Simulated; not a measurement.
Reactions of `CCC(C)C(C)=O`.

Gas-phase electronic energies from the program, PBE0-D4/def2-TZVP geometries. CCSD(T)/CBS is the MP2 limit (def2-TZVPP, def2-QZVPP) plus CCSD(T) − MP2 in def2-TZVPP, frozen cores. This one scheme is used for every species. Triplets are unrestricted, without spin–orbit coupling. def2 core potentials past Kr. For Ge, Zr outer-core shells are correlated without core-valence functions, which leaves a few kJ/mol of doubt a bond. Scalar relativity is left out up to krypton. Each species was taken in one conformer, which may not be the lowest.

| reaction | MP2/CBS(def2) (kcal/mol) |
| --- | --- |
| `CCC(C)C(C)=O` + acetaldehyde → `CC(=O)C(C)C(C)=O` + ethane | -6.2 |
| `CCC(C)C(C)=O` + `[F][GeH]` → `C[CH2][Ge][F]` + `CCC(C)=O` | -9.4 |
| `CCC(C)C(C)=O` → `CC(=O)CC(C)C` | -0.4 |
| `CCC(C)C(C)=O` + H₂ → `CCC(C)=O` + ethane | -11.6 |
| `CCC(C)C(C)=O` → `CC(=O)C(C)C` + `[CH2]` (triplet) | 108.4 |
| `CCC(C)C(C)=O` + `CCC(C)(C)O` → `CCC(C)(C)OC(C)=O` + `CCCC` | -9.2 |
| `CCC(C)C(C)=O` + ethanol → `CCOC(=O)C(C)CC` + CH₄ | -15.6 |
| `CCC(C)C(C)=O` + `[CH3][Zr]([NH2])([OH])[OH]` → `C[O][Zr]([CH3])([NH2])[OH]` + `CCCC(C)=O` | 14.9 |
| `CCC(C)C(C)=O` + `[OH][AlH][SH]` → `C[O][AlH][SH]` + `CC(=O)C(C)C` | 17.0 |
| `CCC(C)C(C)=O` + acetaldehyde → `CCC(C(C)=O)C(C)=O` + CH₄ | -8.9 |

Give the CCSD(T)/CBS values in the same order. (Estimate.)

The calculation gave: -6.0, -9.0, -0.5, -13.1, 105.2, -9.6, -15.3, 13.4, 15.6, -8.3 kcal/mol.

Largest T1 diagnostic: 0.016, for `[CH3][Zr]([NH2])([OH])[OH]`.

Wall times of runs on species here (2 to 23 atoms): PBE0-D4/def2-TZVPP single point (23 runs), 0.05 to 23 s each on 2 to 5 threads, plus one NVIDIA H100 GPU for 11 of the runs; PBE0-D4/def2-TZVP vibrational analysis (14 runs), 0.15 s to 4.1 min each on 2 to 4 threads, plus one NVIDIA H100 GPU for 2 of the runs. They ran on various AMD EPYC, Arm Neoverse and Intel Xeon processors (where recorded). Some hosts and some GPUs were shared, and the program was a development build.
